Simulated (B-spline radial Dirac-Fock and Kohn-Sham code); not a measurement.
## Np⁶²⁺: scattering cross sections and density moments

System: Np⁶²⁺ in the configuration 1s2 2s2 2p6 3s2 3p6 3d10 4s2 4p1.

Model: Dirac-Fock densities. Program: a radial finite-basis atomic code.

```
Sum of ⟨r⟩                          : 3.780 bohr
Sum of ⟨r²⟩                         : 0.7006 bohr²
Sum of ⟨1/r⟩                        : 659.85 per bohr
Langevin diamagnetic susceptibility : -0.555 × 10⁻⁶ cm³/mol
Lamb shielding (α²/3)Σ⟨1/r⟩         : 11710 ppm
```

Coherent scattering is the Thomson cross section weighted by f₀², without anomalous dispersion; incoherent scattering is Klein-Nishina weighted by S. The Lamb formula is the non-relativistic shielding expression. Electron correlation is left out. A dash stands where the photon energy is too low for the approximation behind that column; near and below the binding energies the other columns are rough too.

```csv
hν (keV),coherent (b),incoherent (b),incoherent per electron (b)
1,638.6,–,–
2,636.5,–,–
8.0478,597.4,–,–
10,576.9,–,–
17.4793,481.5,2.383,0.0769
30,330.1,4.458,0.144
500,4.340,8.297,0.268
1000,1.169,6.339,0.204
```

Incoherent scattering overtakes coherent scattering between 30 and 500 keV.

Values without a named source are computed, but for edge energies of neutral atoms, which are taken from tables.
